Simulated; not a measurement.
Values are calculated unless marked as measured or tabulated.
Problem. All-electron atom: No+ in [Rn] 5f12.5 7s2 7p0.5 (fractional occupations, a model configuration). Code: a radial shooting solver on a logarithmic mesh with Libxc functionals. Model: Dirac Kohn-Sham, PBEsol, spin-unpolarised, spherical densities, finite nucleus; open shells are shared between the two j in proportion to 2j + 1; Fermi nuclear charge, rms radius 5.9 fm (estimated from 0.836 A^(1/3) + 0.57 fm). Some entries of the table are withheld. Estimate them.

orbital,occ.,eigenvalue (eV),r(max) (bohr),<r> (bohr)
1s1/2,2,-149440.2,0.006639,0.01163
2s1/2,2,-29085.84,0.04115,0.04786
2p1/2,2,-28202.45,0.02831,0.03805
2p3/2,4,-21719.87,0.03865,0.04974
3s1/2,2,(1),0.1170,0.1254
3p1/2,2,(2),0.1074,0.1169
3p3/2,4,(3),0.1277,0.1378
3d3/2,4,(4),0.09730,(5)
3d5/2,6,(6),0.1025,(7)
4s1/2,2,-2053.399,0.2592,0.2701
4p1/2,2,-1857.227,0.2540,0.2666
4p3/2,4,-1437.185,0.2921,0.3061
4d3/2,4,-1127.926,0.2785,0.2992
4d5/2,6,-1054.242,0.2889,0.3104
4f5/2,6,-646.5918,0.2399,(8)
4f7/2,8,-625.8762,0.2444,(9)
5s1/2,2,-488.4348,0.5248,0.5460
5p1/2,2,-406.0210,0.5341,0.5607
5p3/2,4,-294.9856,0.6092,0.6431
5d3/2,4,(10),0.6417,0.6989
5d5/2,6,(11),0.6649,0.7266
6s1/2,2,-79.8295,1.092,1.191
6p1/2,2,-54.4970,1.175,1.314
6p3/2,4,-36.5233,1.388,1.579
5f5/2,5.35714,-24.4532,0.7719,0.9849
5f7/2,7.14286,-21.9407,0.7882,1.016
7s1/2,2,-12.6211,2.743,3.110
7p1/2,0.166667,-8.0812,3.295,3.779
7p3/2,0.333333,-6.3444,3.906,4.453

Solution. 
(1) 3s1/2 eigenvalue (eV): -7585.274
(2) 3p1/2 eigenvalue (eV): -7168.629
(3) 3p3/2 eigenvalue (eV): -5635.305
(4) 3d3/2 eigenvalue (eV): -4979.549
(5) 3d3/2 <r> (bohr): 0.1180
(6) 3d5/2 eigenvalue (eV): -4689.587
(7) 3d5/2 <r> (bohr): 0.1240
(8) 4f5/2 <r> (bohr): 0.2921
(9) 4f7/2 <r> (bohr): 0.2974
(10) 5d3/2 eigenvalue (eV): -174.3630
(11) 5d5/2 eigenvalue (eV): -158.0114

The run behind this needed 0.19 s (wall time) on one thread (processor not recorded).
